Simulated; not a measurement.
The numbers below are computed, except where a source is named.
Cs2+, 53 electrons, occupied as [Kr] 4d10 5s1.75 5p5 5d0.25 (fractional occupations, a model configuration). Code: a radial shooting solver on a logarithmic mesh with Libxc functionals. Model: Dirac Kohn-Sham, PBEsol, spin-unpolarised, spherical densities, finite nucleus; open shells fill j = l - 1/2 first; Fermi nuclear charge, rms radius 4.8041 fm.

Normalised radial functions P(r) = r R(r) (large component), r in bohr:

| r | 4d5/2 |
|---|---|
| 0.001233 | 0.0000 |
| 0.001671 | 0.0000 |
| 0.002265 | 0.0000 |
| 0.003046 | 0.0001 |
| 0.004128 | 0.0002 |
| 0.005594 | 0.0004 |
| 0.007581 | 0.0010 |
| 0.01027 | 0.0023 |
| 0.01392 | 0.0053 |
| 0.01887 | 0.0120 |
| 0.02558 | 0.0263 |
| 0.03439 | 0.0546 |
| 0.0466 | 0.1094 |
| 0.06316 | 0.2046 |
| 0.0856 | 0.3486 |
| 0.116 | 0.5231 |
| 0.1572 | 0.6558 |
| 0.2131 | 0.6148 |
| 0.2888 | 0.2763 |
| 0.3883 | -0.3152 |
| 0.5262 | -0.9332 |
| 0.7131 | -1.2057 |
| 0.9665 | -1.0119 |
| 1.31 | -0.5846 |
| 1.775 | -0.2290 |
| 2.406 | -0.0562 |
| 3.261 | -0.0075 |
| 4.384 | -0.0005 |
| 5.941 | 0.0000 |
| 8.052 | 0.0000 |
| 10.91 | 0.0000 |

4d5/2: eigenvalue -91.034 eV, 1 radial node at r = 0.335 bohr, <r> = 0.840 bohr, 90 % of the charge inside 1.27 bohr.

Timing: the calculation behind this took 0.13 s on one thread (processor not recorded).
